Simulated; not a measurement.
`CO[Si](F)(Cl)Cl` and `F[Si](S)(Cl)Cl` differ in one atom or group.

PBE0-D4/def2-TZVP geometries, multiplicity 1. Each molecule was computed in one conformer, which needn't be the lowest.

| property | `CO[Si](F)(Cl)Cl` |
| --- | --- |
| LUMO energy (ωB97M-V/def2-TZVPP) / eV | 2.46 |
| HOMO energy (ωB97M-V/def2-TZVPP) / eV | -11.59 |
| size of the dipole moment (PBE/def2-TZVPP) / D | 1.94 |
| LUMO energy (PBE/def2-TZVPP) / eV | -0.55 |
| HOMO energy (PBE/def2-TZVPP) / eV | -7.59 |
| HOMO–LUMO gap (ωB97M-V/def2-TZVPP) / eV | 14.05 |

**Question.** What does the change do to each property? (Best estimate.)

**Answer.** The program gave:
```
                                      property  `F[Si](S)(Cl)Cl`  shift
         LUMO energy (ωB97M-V/def2-TZVPP) / eV              1.81  -0.65
         HOMO energy (ωB97M-V/def2-TZVPP) / eV            -10.54   1.05
size of the dipole moment (PBE/def2-TZVPP) / D              1.12  -0.82
             LUMO energy (PBE/def2-TZVPP) / eV             -1.26  -0.71
             HOMO energy (PBE/def2-TZVPP) / eV             -7.04   0.55
       HOMO–LUMO gap (ωB97M-V/def2-TZVPP) / eV             12.35  -1.70
```

With PBE0 the HOMO rises by 0.87 eV and the LUMO falls by 0.79 eV, so the gap narrows by about 1.66 eV. PBE moves the HOMO by 0.55 eV and ωB97M-V by 1.05 eV. Dipoles are sizes alone; their direction can turn.

Positive LUMOs are unbound, so they and the gaps depend on the basis.

Wall-clock times of runs on species here (6 to 9 atoms): PBE0-D4/def2-TZVPP single point (2 runs), 2.4 to 5.5 s each on 2 to 4 threads; B97M-V/def2-TZVPP single point (2 runs), 4.8 to 25 s each on 2 to 4 threads; PBE0-D4/def2-TZVP relaxation (2 runs), 23 s to 1.9 min each on 2 to 4 threads; PBE0-D4/def2-TZVP vibrational analysis, 1.7 min on 4 threads. The processor wasn't recorded. The program was a development build.
